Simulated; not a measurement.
Isomers of C$_{7}$H$_{12}$, relaxed with PBE0-D4/def2-TZVP; electronic energies, one conformer each and not always the lowest. Functionals use def2-TZVPP; CBS adds triple-zeta CCSD(T) − MP2 to the MP2 limit of def2-TZVPP and def2-QZVPP.

**Question.** Order them by energy at frozen-core CCSD(T)/CBS, lowest first. (Estimate.)
A. `CCC1C=CCC1`
B. `C=C1CCCCC1`
C. `CC1=CCCCC1`
D. `C1C[C@H]2CC[C@@H]1C2`
E. `CCC#CCCC`
F. `CCC1=CCCC1`

**Answer.** D (0.0 kcal/mol), C (4.8 kcal/mol), B (6.5 kcal/mol), F (9.5 kcal/mol), A (11.2 kcal/mol), E (36.3 kcal/mol).

**Question.** How do B3LYP-D4, ωB97M-V, MP2/CBS(def2), B2PLYP place them (kcal/mol, against `C1C[C@H]2CC[C@@H]1C2`)? (An estimate is asked.)

**Answer.** The calculation gave: 
```json
{"isomer": "`C=C1CCCCC1`", "B3LYP-D4": "1.5", "ωB97M-V": "7.1", "MP2/CBS(def2)": "9.3", "B2PLYP": "3.5"}
{"isomer": "`CCC1C=CCC1`", "B3LYP-D4": "7.0", "ωB97M-V": "11.9", "MP2/CBS(def2)": "14.0", "B2PLYP": "8.1"}
{"isomer": "`CC1=CCCCC1`", "B3LYP-D4": "-0.6", "ωB97M-V": "5.2", "MP2/CBS(def2)": "7.5", "B2PLYP": "1.3"}
{"isomer": "`CCC#CCCC`", "B3LYP-D4": "29.6", "ωB97M-V": "37.6", "MP2/CBS(def2)": "38.2", "B2PLYP": "29.4"}
{"isomer": "`CCC1=CCCC1`", "B3LYP-D4": "4.4", "ωB97M-V": "10.0", "MP2/CBS(def2)": "12.1", "B2PLYP": "5.7"}
```

B3LYP here is the variant with VWN-RPA as its local correlation; programs differ in this.

Wall times of runs on species here (19 atoms): PBE0-D4/def2-TZVPP single point (6 runs), 3.2 to 11 s each; B3LYP-D4/def2-TZVPP single point (6 runs), 4.9 to 14 s each; wB97M-V/def2-TZVPP single point (6 runs), 6.5 to 14 s each; PBE0-D4/def2-TZVP relaxation (6 runs), 12 to 27 s each. They ran on one NVIDIA H100 GPU, with 2 threads of AMD EPYC 7R13. The hosts and some GPUs were shared, and the program was a development build.
